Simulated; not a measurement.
`C[SiH2]P` + `C#CCOC` → `COC[SiH2]P` + `C#CC`  (formal exchange of groups at the Si–C bond)

Gas-phase electronic energies from the program, PBE0-D4/def2-TZVP geometries. CCSD(T)/CBS adds triple-zeta CCSD(T) − MP2 to the extrapolated MP2 energy (def2 sets, frozen cores). This one scheme is used for every species. Functionals use def2-TZVPP. Each species was taken in one conformer, which may not be the lowest.

`C[SiH2]P`:

```xyz
10

C     1.271   -0.830   -0.150
Si   -0.158    0.081    0.641
P    -1.775    0.416   -0.899
H     2.047   -1.044    0.588
H     1.719   -0.233   -0.948
H     0.937   -1.776   -0.580
H     0.317    1.356    1.247
H    -0.765   -0.742    1.724
H    -2.518    1.302   -0.074
H    -1.076    1.469   -1.548
```

`C#CCOC`:

Cartesian coordinates in Å:
```
C 1.363 -0.927 -2.375
C 0.976 -0.485 -1.330
C 0.536 0.058 -0.056
O -0.852 -0.092 0.086
C -1.302 0.425 1.309
H 1.701 -1.321 -3.304
H 1.066 -0.458 0.760
H 0.819 1.121 0.001
H -0.839 -0.093 2.161
H -2.380 0.274 1.348
H -1.088 1.499 1.398
```

`COC[SiH2]P`:

```xyz
14

C     1.481   -1.078    1.898
O     1.303   -0.475    0.644
C    -0.053   -0.266    0.335
Si   -0.178    0.542   -1.368
P    -2.375    0.830   -1.813
H     1.072   -0.452    2.703
H     0.995   -2.062    1.941
H     2.553   -1.203    2.054
H    -0.613   -1.215    0.332
H    -0.536    0.377    1.090
H     0.367   -0.372   -2.406
H     0.593    1.812   -1.384
H    -2.488    2.003   -1.019
H    -2.122    1.559   -3.006
```

`C#CC`:

```xyz
7

C    -0.006    1.698   -0.086
C    -0.002    0.500   -0.025
C     0.003   -0.948    0.048
H    -0.009    2.761   -0.139
H     0.732   -1.298    0.783
H    -0.979   -1.326    0.339
H     0.261   -1.386   -0.919
```

```tsv
level	ΔE (kcal/mol)	difference from CCSD(T)/CBS
PBE-D4	1.8	-0.4
r2SCAN-D4	2.3	0.1
ωB97X-V	2.0	-0.2
ωB97M-V	2.1	-0.1
PBE	2.0	-0.2
r2SCAN	2.4	0.2
PBE0	2.2	0.0
HF/def2-TZVPP	2.5	0.3
SCS-MP2/def2-QZVPP	2.5	0.3
HF/CBS(def2)	2.5	0.3
CCSD(T)/CBS	2.2	0
```

Largest T1 diagnostic among the species: 0.012.

CCSD(T)/CBS has its own doubt, a few kJ/mol and more with outer-core shells, so smaller differences from it don't rank the levels.

Wall times of runs on species here (7 to 14 atoms): PBE-D4/def2-TZVPP single point (4 runs), 0.7 to 3.1 s each; r2SCAN-D4/def2-TZVPP single point (4 runs), 1.4 to 6 s each; B97M-V/def2-TZVPP single point (3 runs), 2.2 to 13 s each; wB97M-V/def2-TZVPP single point (4 runs), 2.6 to 14 s each; MP2/def2-QZVPP single point (3 runs), 21 to 26 s each; PBE0-D4/def2-TZVP vibrational analysis (3 runs), 21 s to 1.9 min each. They ran on 2 to 4 threads of Arm Neoverse V1 or Intel Xeon Platinum 8488C. The hosts were shared, so the times are rough. The program was a development build.
